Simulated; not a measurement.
A set of 12 reactions (ligand exchange), with CCSD(T)/CBS values in kJ/mol:

| reaction | ΔE |
| --- | --- |
| `C[O][GeH2][AlH2]` + `C[Si](O)(F)F` → `C[Si](F)(F)[O][AlH2]` + `C[O][GeH3]` | -146.8 |
| `CO[Si](O)(O)O` + `O[SiH2]S` → `O[SiH2]S[Si](O)(O)O` + CH₃OH | 36.7 |
| `CO[SiH2][AlH2]` + `CC(C)(C)O` → `CC(C)(C)[O][AlH2]` + `CO[SiH3]` | -145.4 |
| `C=C=[N][AlH2]` + `N[SiH2][GeH3]` → `[AlH2][NH][SiH2][GeH3]` + `C=C=N` | 10.4 |
| `CB[Si]1(N)C=N1` + `NCF` → `CBNCF` + `N[SiH]1C=N1` | -142.5 |
| `B[O][AlH][OH]` + `CNC` → `BN(C)C` + `[OH][AlH][OH]` | -22.1 |
| `[AlH2][CH]1[SiH2]B1[SiH3]` + `CCCS` → `CCC[S][AlH2]` + `[SiH3]B1C[SiH2]1` | -23.5 |
| `C[SiH2]CSS` + `O=C[SeH]` → `C[SiH2][Se]C=O` + `CSS` | -69.0 |
| `[CH3][GeH2][C](=O)O` + `C#CO` → `C#C[O][GeH2][CH3]` + `O=CO` | -68.2 |
| `[SiH3]B([SiH3])[SiH3]` + CH₃OH → `CO[SiH3]` + `[SiH3]B[SiH3]` | -85.5 |
| `O=CC[SiH](O)Cl` + `O[Si](O)(F)F` → `O[SiH](Cl)O[Si](O)(F)F` + `CC=O` | -128.5 |
| `C=C([SiH3])BN` + `OCF` → `NBOCF` + `C=C[SiH3]` | -92.8 |

Calculated with an electronic-structure code (gas phase, PBE0-D4/def2-TZVP geometries, no zero-point term in ΔE). CCSD(T)/CBS adds triple-zeta CCSD(T) − MP2 to the extrapolated MP2 energy (def2 sets, frozen cores). This one scheme is used for every species. DFT in def2-TZVPP. B3LYP here is the variant with VWN-RPA as its local correlation; programs differ in this. For Ge, Se outer-core shells are correlated without core-valence functions, which leaves a few kJ/mol of doubt a bond. Scalar relativity is left out up to krypton. One conformer a species, not always the lowest. Close contacts that the SMILES don't draw, and that count in the energies: H···Al 1.99 Å in `[AlH2][CH]1[SiH2]B1[SiH3]`.

Question: Give the mean, mean absolute and largest difference (level minus CCSD(T)/CBS, kJ/mol) for: PBE-D4, r2SCAN-D4, PBE0-D4, B3LYP-D4, PBE, PBE0, B3LYP, HF/def2-TZVPP, MP2/def2-TZVPP, SCS-MP2/def2-TZVPP, HF/def2-QZVPP, MP2/def2-QZVPP, SCS-MP2/def2-QZVPP, HF/CBS(def2). (An estimate is asked.)

Answer: the program gave:
| level | mean | mean absolute | largest |
| --- | --- | --- | --- |
| PBE-D4 | 8.4 | 11.9 | 23.2 |
| r2SCAN-D4 | 2.3 | 3.7 | 12.6 |
| PBE0-D4 | 5.7 | 7.8 | 16.3 |
| B3LYP-D4 | -0.3 | 3.8 | -8.0 |
| PBE | 8.7 | 10.9 | 23.5 |
| PBE0 | 6.0 | 7.4 | 19.4 |
| B3LYP | 0.2 | 5.7 | 11.9 |
| HF/def2-TZVPP | -7.4 | 19.6 | -29.8 |
| MP2/def2-TZVPP | -2.9 | 4.4 | -11.7 |
| SCS-MP2/def2-TZVPP | -3.8 | 6.4 | -13.1 |
| HF/def2-QZVPP | -8.1 | 20.8 | 31.7 |
| MP2/def2-QZVPP | -3.2 | 4.7 | -12.0 |
| SCS-MP2/def2-QZVPP | -4.1 | 6.3 | -12.9 |
| HF/CBS(def2) | -8.2 | 20.9 | 32.0 |

The largest T1 diagnostic in the set is 0.018, for `CB[Si]1(N)C=N1` (customary mark 0.02).

CCSD(T)/CBS is a level of theory with its own doubt, and the functionals carry their triple-zeta basis error, so these figures describe this set and don't rank the functionals.

Wall times of runs on species here (5 to 17 atoms): PBE-D4/def2-TZVPP single point (46 runs), 0.45 to 8 s each on 2 to 4 threads, plus one NVIDIA H100 GPU for 2 of the runs; B3LYP-D4/def2-TZVPP single point (46 runs), 0.6 to 16 s each on 2 to 4 threads, plus one NVIDIA H100 GPU for 2 of the runs; r2SCAN-D4/def2-TZVPP single point (46 runs), 0.75 to 15 s each on 2 to 4 threads, plus one NVIDIA H100 GPU for 2 of the runs; PBE0-D4/def2-TZVP relaxation (46 runs), 2.6 s to 3.8 min each on 2 to 4 threads, plus one NVIDIA H100 GPU for 3 of the runs; CCSD(T)/def2-QZVPP single point (5 runs), 23 s to 8 min each on 2 to 4 threads; PBE0-D4/def2-TZVP vibrational analysis (31 runs), 10 s to 5 min each on 2 to 4 threads, plus one NVIDIA H100 GPU for one of the runs. They ran on various AMD EPYC, Arm Neoverse and Intel Xeon processors (where recorded). Some hosts and some GPUs were shared, and the program was a development build.
